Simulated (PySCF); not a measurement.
Isomers of C5H12OSSi, one GFN2-xTB conformer each. Single-point energies are computed at PBE0/pcSseg-1 (PySCF, gas phase, no added dispersion term), electronic only.

```json
{"SMILES": "C=C[Si@@H](S)OCCC", "GFN2-xTB relative energy (kcal/mol)": "11.9"}
{"SMILES": "CCSCCC(=O)[SiH3]", "GFN2-xTB relative energy (kcal/mol)": "52.2"}
{"SMILES": "C=CC[Si@](O)(S)CC", "GFN2-xTB relative energy (kcal/mol)": "16.4"}
{"SMILES": "[SiH3]S[C@@H]1CCCCO1", "GFN2-xTB relative energy (kcal/mol)": "3.6"}
{"SMILES": "C=C(C)C[Si@@H](S)OC", "GFN2-xTB relative energy (kcal/mol)": "6.2"}
{"SMILES": "CC/C=C\\[Si@@H](O)SC", "GFN2-xTB relative energy (kcal/mol)": "11.2"}
{"SMILES": "CC(=S)CCC[SiH2]O", "GFN2-xTB relative energy (kcal/mol)": "15.0"}
{"SMILES": "CO[C@@H]1[C@H](C)[Si@H]1SC", "GFN2-xTB relative energy (kcal/mol)": "63.0"}
{"SMILES": "CC[C@@H]1CS[C@@H]1O[SiH3]", "GFN2-xTB relative energy (kcal/mol)": "0.0"}
{"SMILES": "CC[Si]1(OC)CSC1", "GFN2-xTB relative energy (kcal/mol)": "31.6"}
```

Conformers: `[CH2:1]=[CH:2][Si@@H:3]([SH:4])[O:5][CH2:6][CH2:7][CH3:8]` with C1–C2–Si3–S4 91°, C2–Si3–S4–H -53°, C2–Si3–O5–C6 -144°, Si3–O5–C6–C7 -88°, O5–C6–C7–C8 77°; `[CH3:1][CH2:2][S:3][CH2:4][CH2:5][C:6](=[O:7])[SiH3:8]` with C1–C2–S3–C4 -81°, C2–S3–C4–C5 -101°, S3–C4–C5–C6 80°, C4–C5–C6–O7 16°; `[CH2:1]=[CH:2][CH2:3][Si@:4]([OH:5])([SH:6])[CH2:7][CH3:8]` with C1–C2–C3–Si4 100°, C2–C3–Si4–O5 64°, C3–Si4–O5–H -167°, C3–Si4–S6–H 28°, C3–Si4–C7–C8 -62°; `[SiH3:1][S:2][C@@H:3]1[CH2:4][CH2:5][CH2:6][CH2:7][O:8]1` with Si1–S2–C3–C4 98°, S2–C3–C4–C5 -173°, C3–C4–C5–C6 54°, C4–C5–C6–C7 -55°, C5–C6–C7–O8 58°; `[CH2:1]=[C:2]([CH3:3])[CH2:4][Si@@H:5]([SH:6])[O:7][CH3:8]` with C1–C2–C4–Si5 -94°, C2–C4–Si5–S6 57°, C4–Si5–S6–H -33°, C4–Si5–O7–C8 -168°; `[CH3:1][CH2:2]/[CH:3]=[CH:4]\[Si@@H:5]([OH:6])[S:7][CH3:8]` with C1–C2–C3–C4 102°, C3–C4–Si5–O6 -58°, C4–Si5–O6–H 149°, C4–Si5–S7–C8 52°; `[CH3:1][C:2](=[S:3])[CH2:4][CH2:5][CH2:6][SiH2:7][OH:8]` with C1–C2–C4–C5 169°, C2–C4–C5–C6 180°, C4–C5–C6–Si7 177°, C5–C6–Si7–O8 -63°, C6–Si7–O8–H 177°; `[CH3:1][O:2][C@@H:3]1[C@H:4]([CH3:5])[Si@H:6]1[S:7][CH3:8]` with C1–O2–C3–C4 160°, C4–Si6–S7–C8 -81°; `[CH3:1][CH2:2][C@@H:3]1[CH2:4][S:5][C@@H:6]1[O:7][SiH3:8]` with C1–C2–C3–C4 -68°, S5–C6–O7–Si8 61°, C2–C3–C4–S5 -137°, C3–C4–S5–C6 13°, C4–S5–C6–O7 104°, C2–C3–C6–S5 137°; `[CH3:1][CH2:2][Si:3]1([O:4][CH3:5])[CH2:6][S:7][CH2:8]1` with C1–C2–Si3–O4 -169°, C2–Si3–O4–C5 -37°, C2–Si3–C6–S7 103°, Si3–C6–S7–C8 11°, C6–S7–C8–Si3 -11°, C2–Si3–C8–S7 -106°.

Task: What does PBE0/pcSseg-1 give for the same structures?

Result: 
| SMILES | PBE0/pcSseg-1 E (Eh) | PBE0/pcSseg-1 (kcal/mol) | GFN2-xTB (kcal/mol) | point group |
| --- | --- | --- | --- | --- |
| C=CC[Si@](O)(S)CC | -960.09411 | 0.0 | 16.4 | C1 |
| CC/C=C\[Si@@H](O)SC | -960.07110 | 14.4 | 11.2 | C1 |
| C=C(C)C[Si@@H](S)OC | -960.06409 | 18.8 | 6.2 | C1 |
| C=C[Si@@H](S)OCCC | -960.05727 | 23.1 | 11.9 | C1 |
| CC[Si]1(OC)CSC1 | -960.05510 | 24.5 | 31.6 | C1 |
| CC(=S)CCC[SiH2]O | -960.04570 | 30.4 | 15.0 | C1 |
| [SiH3]S[C@@H]1CCCCO1 | -960.03043 | 40.0 | 3.6 | C1 |
| CC[C@@H]1CS[C@@H]1O[SiH3] | -960.01903 | 47.1 | 0.0 | C1 |
| CCSCCC(=O)[SiH3] | -959.99569 | 61.8 | 52.2 | C1 |
| CO[C@@H]1[C@H](C)[Si@H]1SC | -959.98494 | 68.5 | 63.0 | C1 |

GFN2-xTB puts CC[C@@H]1CS[C@@H]1O[SiH3] lowest instead; measured from each level's own lowest isomer, the values differ by up to 47.1 kcal/mol (CC[C@@H]1CS[C@@H]1O[SiH3]: 0.0 against 47.1). As drawn, the lowest has an O–H bond, an S–H bond and an Si–O bond, which the highest lacks; the highest has a three-membered ring, which the lowest lacks. Neighbours under 2.5 kcal/mol apart (C=C[Si@@H](S)OCCC and CC[Si]1(OC)CSC1) can change places with a better method, another conformer or zero-point energy.

Task: Which frontier levels, dipoles and rotational constants go with these structures?

Result: 
| SMILES | HOMO (eV, PBE0/pcSseg-1) | LUMO (eV) | dipole (D) | A, B, C (MHz) |
| --- | --- | --- | --- | --- |
| C=CC[Si@](O)(S)CC | -7.14 | 0.11 | 1.47 | 1747, 986.7, 794.2 |
| CC/C=C\[Si@@H](O)SC | -6.65 | -0.77 | 1.11 | 1876, 908.8, 810.8 |
| C=C(C)C[Si@@H](S)OC | -7.00 | 0.00 | 1.44 | 2210, 862.1, 703.3 |
| C=C[Si@@H](S)OCCC | -7.18 | -0.63 | 0.81 | 2146, 834.4, 691.7 |
| CC[Si]1(OC)CSC1 | -6.05 | 0.48 | 3.66 | 1769, 1131, 828.4 |
| CC(=S)CCC[SiH2]O | -6.18 | -1.77 | 2.38 | 3035, 513.8, 470.5 |
| [SiH3]S[C@@H]1CCCCO1 | -6.64 | 0.63 | 3.38 | 2562, 1008, 852.1 |
| CC[C@@H]1CS[C@@H]1O[SiH3] | -6.57 | -0.01 | 1.35 | 2034, 971.9, 711.4 |
| CCSCCC(=O)[SiH3] | -6.27 | -1.29 | 1.78 | 2602, 674.2, 616.9 |
| CO[C@@H]1[C@H](C)[Si@H]1SC | -6.21 | 0.03 | 0.82 | 2367, 807.5, 652.5 |

Timing: 10 timed runs behind this (PBE0/pcSseg-1 NMR shielding; inputs of 20 atoms) took 25 s to 3.1 min of wall time each (median 80 s), on one thread of various AMD EPYC, Arm Neoverse and Intel Xeon processors (where recorded). Some hosts were shared, so the times are rough.
